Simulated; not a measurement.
Dispersion coefficients C6 (hartree bohr^6) between ground-configuration atoms and ions, from the Casimir-Polder integral (3/pi) of alpha_A(iw) alpha_B(iw). Method: scalar-relativistic Kohn-Sham, LB94 model potential, spin-unpolarised, spherical densities, finite nucleus; Fermi nuclear charge, rms radius of each element as measured or else 0.836 A^(1/3) + 0.57 fm; computed with a radial shooting solver on a logarithmic mesh with Libxc functionals. Response by self-consistent Sternheimer equations with the Hartree and adiabatic LDA kernel, the relativistic mass of each level held fixed and spin-orbit coupling left out. For heavy and open-shell atoms this level of theory can miss by tens of per cent.

\begin{tabular}{lrrrrrrrrrr}
C6 & Ho2+ & Re2+ & I & Sm & Br2+ & Ne2+ & P & Rn & Eu2+ & Cf2+ \\ \hline
Ho2+ & 40.37 &  &  &  &  &  &  &  &  &  \\
Re2+ & 52.57 & 69.68 &  &  &  &  &  &  &  &  \\
I & 106.8 & 146.8 & 332.1 &  &  &  &  &  &  &  \\
Sm & 200.1 & 285.8 & 707.8 & 1937 &  &  &  &  &  &  \\
Br2+ & 38.61 & 51.55 & 109.8 & 211.3 & 38.42 &  &  &  &  &  \\
Ne2+ & 6.387 & 8.064 & 15.30 & 26.27 & 5.830 & 1.069 &  &  &  &  \\
P & 79.11 & 110.7 & 259.1 & 582.0 & 83.06 & 10.93 & 205.6 &  &  &  \\
Rn & 118.7 & 162.1 & 362.6 & 759.5 & 121.2 & 17.20 & 281.3 & 396.7 &  &  \\
Eu2+ & 45.66 & 59.80 & 122.9 & 233.6 & 44.06 & 7.143 & 91.60 & 136.4 & 51.76 &  \\
Cf2+ & 55.50 & 72.37 & 147.5 & 277.8 & 53.15 & 8.765 & 109.4 & 163.8 & 62.79 & 76.31 \\
\end{tabular}

Static polarisabilities (bohr^3): Ho2+ ([Xe] 4f11) 7.552, Re2+ ([Xe] 4f14 5d5) 11.23, I ([Kr] 4d10 5s2 5p5) 31.30, Sm ([Xe] 4f6 6s2) 135.3, Br2+ ([Ar] 3d10 4s2 4p3) 8.043, Ne2+ ([He] 2s2 2p4) 0.8441, P ([Ne] 3s2 3p3) 27.70, Rn ([Rn]) 32.80, Eu2+ ([Xe] 4f7) 9.106, Cf2+ ([Rn] 5f10) 10.53. The combination rule 2 Ca Cb / ((alpha_b/alpha_a) Ca + (alpha_a/alpha_b) Cb) gives 259.5 for P-I, against 259.1 from the integral.

Run times: 10 timed runs behind this took 0.28 to 2 s of wall time each (median 1.3 s), on one thread (processor not recorded).
